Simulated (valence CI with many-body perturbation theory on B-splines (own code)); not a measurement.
**E1 line list for Rg VIII**

Computed by configuration interaction combined with many-body perturbation theory (CI+MBPT): four valence electrons over a frozen Dirac-Fock core [Rn] 5f14, a basis of 7 s, 7 p, 8 d, 6 f, 4 g, 1 h functions for each j, with the one-electron correlation potential Σ1, the two-electron term Σ2, the three-electron term Σ3, Breit, model QED; selected CI, second order for the rest, scaled by the run's own slope (own B-spline code, finite nucleus).

No measured levels were compared; by estimate terms of the open shell hold to 2 to 4 % of their energy, and close levels can change places; different configurations can be misplaced against each other by 1,000 to 8,000 cm⁻¹. The list stops below the first excitations out of the core. The start configuration was taken from a lighter ion of the sequence.

Lines 301 to 350 of 526 in falling wavelength, among levels below 35.674 eV, chosen from the strongest by gf and those to the six lowest levels. Wavelengths and rates use the calculated energies, so an error of 2000 cm⁻¹ moves a line at 620.9 Å by 1.2 % and its rate by three times that or more. Electric multipoles are in the length gauge, E1 and E2 with the static RPA response of the core. Weak lines are less certain than strong ones. Lines between different terms over intervals too small for the method are left out, as are lines whose strength nearly cancels. Where a level lies close to another of its J and parity, the split of strength between their lines is uncertain. The highest levels of a list are the least certain.

Levels are named by their leading jj configuration (3d3/2^4 stands for four electrons in 3d with j = 3/2), which in mixed levels can hold well under half, so a name can repeat and another be missing. Letters in brackets count levels of one name in rising energy.

| λ vac (Å) | Upper | Lower | A (s⁻¹) | log gf | Branch % |
| --- | --- | --- | --- | --- | --- |
| 620.9 | (6d3/2 6d5/2^2 7p1/2) J=5 [a] | (6d3/2 6d5/2^3) J=5 | 2.41e+07 | -1.81 | 0.5 |
| 618.5 | (6d3/2 6d5/2^2 7p1/2) J=4 [a] | (6d3/2 6d5/2^3) J=3 [a] | 4.98e+07 | -1.59 | 1.0 |
| 612.9 | (6d3/2^3 7p1/2) J=1 | (6d3/2^3 6d5/2) J=2 | 4.73e+07 | -2.10 | 0.7 |
| 612.9 | (6d3/2^2 6d5/2 7p1/2) J=3 [c] | (6d3/2^2 6d5/2^2) J=4 [c] | 9.79e+07 | -1.41 | 1.3 |
| 612.1 | (6d3/2 6d5/2^2 7p1/2) J=2 [a] | (6d3/2 6d5/2^3) J=1 [a] | 4.85e+07 | -1.87 | 0.9 |
| 610.0 | (6d3/2^2 6d5/2 7p1/2) J=4 [b] | (6d3/2^2 6d5/2^2) J=3 [b] | 4.29e+07 | -1.67 | 0.5 |
| 606.2 | (6d3/2^2 6d5/2 7p1/2) J=4 [a] | (6d3/2^2 6d5/2^2) J=3 [a] | 7.38e+07 | -1.44 | 2.6 |
| 603.5 | (6d3/2^3 7p1/2) J=2 | (6d3/2^3 6d5/2) J=1 | 1.49e+07 | -2.39 | 1.2 |
| 603.3 | (6d3/2^2 6d5/2 7p1/2) J=1 [a] | (6d3/2^2 6d5/2^2) J=0 [a] | 3.74e+06 | -3.21 | 0.1 |
| 597.1 | (6d3/2 6d5/2^2 7p1/2) J=4 [b] | (6d3/2 6d5/2^3) J=4 [a] | 4.35e+07 | -1.68 | 0.5 |
| 597.0 | (6d3/2^2 6d5/2 7p1/2) J=2 [b] | (6d3/2^2 6d5/2^2) J=3 [a] | 7.66e+07 | -1.69 | 1.1 |
| 593.0 | (6d3/2 6d5/2^2 7p1/2) J=4 [c] | (6d3/2 6d5/2^3) J=3 [b] | 1.58e+08 | -1.12 | 2.1 |
| 589.2 | (6d3/2 6d5/2^2 7p1/2) J=6 | (6d3/2 6d5/2^3) J=5 | 2.00e+07 | -1.87 | 0.4 |
| 587.5 | (6d3/2^2 6d5/2 7p1/2) J=4 [b] | (6d3/2^2 6d5/2^2) J=5 | 3.06e+07 | -1.85 | 0.3 |
| 586.6 | (6d3/2 6d5/2^2 7p1/2) J=1 [b] | (6d3/2 6d5/2^3) J=1 [a] | 2.66e+08 | -1.39 | 2.5 |
| 584.8 | (6d3/2 6d5/2^2 7p1/2) J=5 [b] | (6d3/2 6d5/2^3) J=6 | 4.39e+07 | -1.61 | 0.4 |
| 579.4 | (6d3/2 6d5/2^2 7p1/2) J=2 [b] | (6d3/2 6d5/2^3) J=3 [a] | 1.99e+08 | -1.30 | 2.6 |
| 578.5 | (6d3/2 6d5/2^2 7p1/2) J=2 [c] | (6d3/2^3 7s) J=2 | 1.87e+08 | -1.33 | 2.3 |
| 574.7 | (6d3/2^3 7p1/2) J=1 | (6d3/2^3 6d5/2) J=1 | 4.18e+07 | -2.21 | 0.6 |
| 574.0 | (6d3/2 6d5/2^2 7p1/2) J=5 [a] | (6d3/2^2 6d5/2^2) J=4 [c] | 2.50e+07 | -1.87 | 0.5 |
| 571.0 | (6d3/2 6d5/2^2 7p1/2) J=1 [b] | (6d3/2^2 6d5/2^2) J=2 [d] | 4.13e+08 | -1.22 | 3.9 |
| 569.9 | (6d3/2^3 7p3/2) J=0 | (6d3/2 6d5/2^3) J=1 [a] | 1.11e+09 | -1.27 | 4.7 |
| 568.7 | (6d3/2^3 7p3/2) J=1 | (6d3/2^3 7s) J=2 | 9.16e+08 | -0.88 | 4.2 |
| 568.2 | (6d3/2^2 6d5/2 7p1/2) J=2 [c] | (6d3/2^2 6d5/2^2) J=2 [b] | 1.07e+08 | -1.59 | 1.3 |
| 568.2 | (6d3/2 6d5/2^2 7p1/2) J=3 [b] | (6d3/2 6d5/2^3) J=4 [a] | 7.10e+07 | -1.62 | 1.1 |
| 567.3 | (6d3/2 6d5/2^2 7p1/2) J=3 [d] | (6d3/2^3 7s) J=2 | 2.16e+09 | -0.14 | 16.0 |
| 565.7 | (6d3/2 6d5/2^2 7p1/2) J=4 [b] | (6d3/2^2 6d5/2^2) J=4 [c] | 1.27e+08 | -1.26 | 1.4 |
| 565.3 | (6d3/2^2 6d5/2 7p1/2) J=1 [b] | (6d3/2^2 6d5/2^2) J=2 [a] | 4.03e+08 | -1.24 | 3.8 |
| 564.7 | (6d3/2 6d5/2^2 7p1/2) J=5 [b] | (6d3/2 6d5/2^3) J=4 [a] | 2.63e+08 | -0.86 | 2.6 |
| 564.5 | (6d3/2 6d5/2^2 7p1/2) J=3 [b] | (6d3/2^2 6d5/2^2) J=2 [d] | 1.42e+08 | -1.32 | 2.2 |
| 563.7 | (6d3/2 6d5/2^2 7p1/2) J=3 [c] | (6d3/2 6d5/2^3) J=4 [a] | 7.47e+07 | -1.60 | 0.8 |
| 562.1 | (6d3/2^2 6d5/2 7p1/2) J=3 [c] | (6d3/2^2 6d5/2^2) J=2 [b] | 1.11e+08 | -1.44 | 1.5 |
| 561.7 | (6d3/2^3 7p3/2) J=3 | (6d3/2^3 7s) J=2 | 2.53e+09 | -0.08 | 13.3 |
| 559.7 | (6d3/2^2 6d5/2 7p1/2) J=1 [b] | (6d3/2^2 6d5/2^2) J=0 [a] | 6.62e+07 | -2.03 | 0.6 |
| 559.2 | (6d3/2^3 7p3/2) J=1 | (6d3/2 6d5/2^3) J=1 [a] | 6.96e+08 | -1.01 | 3.2 |
| 558.0 | (6d3/2^3 7p3/2) J=2 | (6d3/2^3 7s) J=2 | 1.96e+09 | -0.34 | 9.4 |
| 557.1 | (6d3/2 6d5/2^2 7p1/2) J=1 [a] | (6d3/2^2 6d5/2^2) J=2 [c] | 3.05e+08 | -1.37 | 5.1 |
| 556.9 | (6d3/2^2 6d5/2 7p1/2) J=3 [a] | (6d3/2^3 6d5/2) J=3 | 3.00e+08 | -1.01 | 11.2 |
| 555.4 | (6d3/2 6d5/2^2 7p1/2) J=2 [a] | (6d3/2^2 6d5/2^2) J=2 [c] | 1.04e+08 | -1.62 | 2.0 |
| 554.1 | (6d3/2 6d5/2^2 7p1/2) J=4 [c] | (6d3/2 6d5/2^3) J=4 [a] | 2.02e+08 | -1.08 | 2.7 |
| 553.9 | (6d3/2 6d5/2^2 7p1/2) J=2 [c] | (6d3/2^2 6d5/2^2) J=2 [d] | 7.44e+08 | -0.77 | 9.2 |
| 553.7 | (6d3/2^3 7p3/2) J=0 | (6d3/2^3 7s) J=1 | 6.21e+09 | -0.54 | 26.3 |
| 549.5 | (6d3/2 6d5/2^2 7p1/2) J=4 [c] | (6d3/2 6d5/2^3) J=3 [a] | 4.17e+07 | -1.77 | 0.6 |
| 549.0 | (6d3/2^2 6d5/2 7p1/2) J=3 [a] | (6d3/2^3 6d5/2) J=4 | 4.54e+08 | -0.84 | 16.9 |
| 548.9 | (6d3/2^3 7p3/2) J=2 | (6d3/2 6d5/2^3) J=1 [a] | 5.01e+08 | -0.95 | 2.4 |
| 547.3 | (6d3/2 6d5/2^2 7p1/2) J=4 [a] | (6d3/2^2 6d5/2^2) J=4 [b] | 4.40e+08 | -0.75 | 9.0 |
| 547.1 | (6d3/2 6d5/2^2 7p1/2) J=3 [d] | (6d3/2 6d5/2^3) J=4 [a] | 2.82e+08 | -1.05 | 2.1 |
| 546.1 | (6d3/2 6d5/2^2 7p1/2) J=3 [a] | (6d3/2^2 6d5/2^2) J=4 [b] | 9.97e+07 | -1.51 | 1.4 |
| 544.5 | (6d3/2^2 6d5/2 7p1/2) J=2 [a] | (6d3/2^3 6d5/2) J=2 | 2.08e+08 | -1.33 | 5.8 |
| 544.3 | (6d3/2^2 6d5/2 7p1/2) J=3 [a] | (6d3/2^3 6d5/2) J=2 | 3.72e+08 | -0.94 | 13.9 |

**Question.** How does gf follow from A for the line at 544.3 Å?

**Answer.** gf = 1.4992 × (2J+1)_upper × A / σ², with σ = 183724 cm⁻¹ and 2J+1 = 7: gf = 0.116.

The run behind this took 4.1 min on one thread of Arm Neoverse V1. The host was shared, so the time is rough.
